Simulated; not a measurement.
Several starts with the same atoms were relaxed. C2H8AlN, drawn as [CH3][Al]([CH3])[NH2]. Multiplicity 1 throughout.

Start A:

```xyz
12

C     -1.4761    -1.0294     0.1245
Al     0.2094     0.0286     0.1258
C      0.5592     1.3400    -1.3296
N      1.4879    -0.2101     1.5249
H     -1.4921    -1.6984     1.0092
H     -1.5282    -1.6384    -0.8013
H     -2.3448    -0.3406     0.1646
H      0.5759     0.8123    -2.3052
H      1.5387     1.8311    -1.1566
H     -0.2435     2.1057    -1.3363
H      1.0041     0.0292     2.4189
H      1.7096    -1.2300     1.5610
```
Charge 0, spin multiplicity 1.

The numbers are results of PBE0/def2-TZVP, restricted, not measurements.

```
                                                                                    start  first stationary point  final structure  point group; torsions H5-C1-Al2-N4, N4-Al2-C3-H8, C1-Al2-N4-H11 (°)  ΔE (kcal/mol)
-  --------------------------------------------------------------------------------------  ----------------------  ---------------  -------------------------------------------------------------------  -------------
A     torsions set: H5-C1-Al2-N4 = 0 deg, N4-Al2-C3-H8 = 120 deg, C1-Al2-N4-H11 = -60 deg                 minimum       same bonds                                                    C2v; 0, 120, -180            0.0
B  torsions set: H5-C1-Al2-N4 = 120 deg, N4-Al2-C3-H8 = -120 deg, C1-Al2-N4-H11 = -60 deg                 minimum       same bonds                                                 C2v; 120, -121, -180            0.0
C  torsions set: H5-C1-Al2-N4 = -120 deg, N4-Al2-C3-H8 = -120 deg, C1-Al2-N4-H11 = 60 deg                 minimum       same bonds                                                   C2v; -121, -122, 0            0.0
D    torsions set: H5-C1-Al2-N4 = -60 deg, N4-Al2-C3-H8 = 60 deg, C1-Al2-N4-H11 = 180 deg                 minimum       same bonds                                                 C2v; -123, 118, -180            0.0
E     torsions set: H5-C1-Al2-N4 = 180 deg, N4-Al2-C3-H8 = 0 deg, C1-Al2-N4-H11 = -60 deg                 minimum       same bonds                                                   C2; -125, -3, -180            0.0
F                                                     force-field geometry of the drawing                 minimum       same bonds                                                 C2v; -123, 121, -180            0.0
```

ΔE is the electronic energy of the final structure above the lowest one found. Bonds are judged by distance (1.2 times the sum of covalent radii, 1.32 for bridging hydrogen, 1.5 where pieces are held stiffly; atoms across a flat four-ring of two O, N, S or halogen bridges, and doubly bridged s-block atoms, are not joined). These are local relaxations, not a global search.
